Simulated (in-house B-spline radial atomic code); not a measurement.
Radial electron density of Sg2+, [Rn] 5f14 6d3 7s1. Level of theory: scalar-relativistic (X2C) LC-wPBE, spin-polarised, spherical fractional occupations, exact exchange averaged over the configuration, Fermi nucleus of rms radius 5.96664 fm; calculated with an all-electron radial atomic-structure program (B-spline basis).

One-electron X2C: radii and densities carry no picture-change correction, so inner-shell <1/r> comes out high (for 1s by about 2 % at Z = 33, 5 % at 54, 10 % at 75, 30 % at 118) and <r> low.

Columns: r (bohr), 4πr²n(r) (electrons per bohr), bar.

```
0.000189    16.69 ###
0.000237    21.52 ####
0.000299    27.53 ######
0.000376    34.72 #######
0.000473     43.4 #########
0.000595    53.74 ###########
0.000749    65.97 ##############
0.000942    80.08 ################
 0.00119    96.36 ####################
 0.00149    113.5 #######################
 0.00188    132.1 ###########################
 0.00236    149.9 ###############################
 0.00297    165.8 ##################################
 0.00374    177.4 ####################################
  0.0047    182.4 #####################################
 0.00592    179.3 #####################################
 0.00744    168.3 ##################################
 0.00936    152.9 ###############################
  0.0118    140.3 #############################
  0.0148    139.9 #############################
  0.0187      158 ################################
  0.0235      189 #######################################
  0.0295    214.8 ############################################
  0.0372    214.9 ############################################
  0.0467    189.4 #######################################
  0.0588    169.9 ###################################
   0.074    186.7 ######################################
  0.0931      214 ############################################
   0.117    197.4 ########################################
   0.147    151.7 ###############################
   0.185    146.2 ##############################
   0.233    164.4 ##################################
   0.294    131.4 ###########################
   0.369    77.48 ################
   0.465    62.28 #############
   0.585    62.41 #############
   0.736    47.91 ##########
   0.926    30.95 ######
    1.16    19.66 ####
    1.47    11.03 ##
    1.84    5.576 #
    2.32    2.617 #
    2.92    1.138 
    3.67   0.3711 
    4.62  0.07511 
    5.81 0.007977 
    7.32 0.0003628 
     9.2 5.342e-06
```

On this grid the curve has 5 maxima, near 0.0047, 0.0372, 0.0931, 0.233, 0.585 bohr.

The 7s up radial function P(r) = rR(r), positive near the nucleus:

| r (bohr) | P |
| --- | --- |
| 0.000189 | 0.02958 |
| 0.000299 | 0.03791 |
| 0.000473 | 0.04742 |
| 0.000749 | 0.05806 |
| 0.00119 | 0.06924 |
| 0.00188 | 0.07901 |
| 0.00297 | 0.08394 |
| 0.0047 | 0.07777 |
| 0.00744 | 0.0518 |
| 0.0148 | -0.03357 |
| 0.0235 | -0.09203 |
| 0.0372 | -0.07488 |
| 0.0588 | 0.05544 |
| 0.0931 | 0.1279 |
| 0.147 | -0.07797 |
| 0.233 | -0.1361 |
| 0.369 | 0.2257 |
| 0.585 | -0.02303 |
| 0.926 | -0.3783 |
| 1.47 | 0.2363 |
| 2.32 | 0.7367 |
| 3.67 | 0.4219 |
| 5.81 | 0.06819 |
| 9.2 | 0.001816 |

Cost: the run behind this took 9.1 s on one thread (processor not recorded).
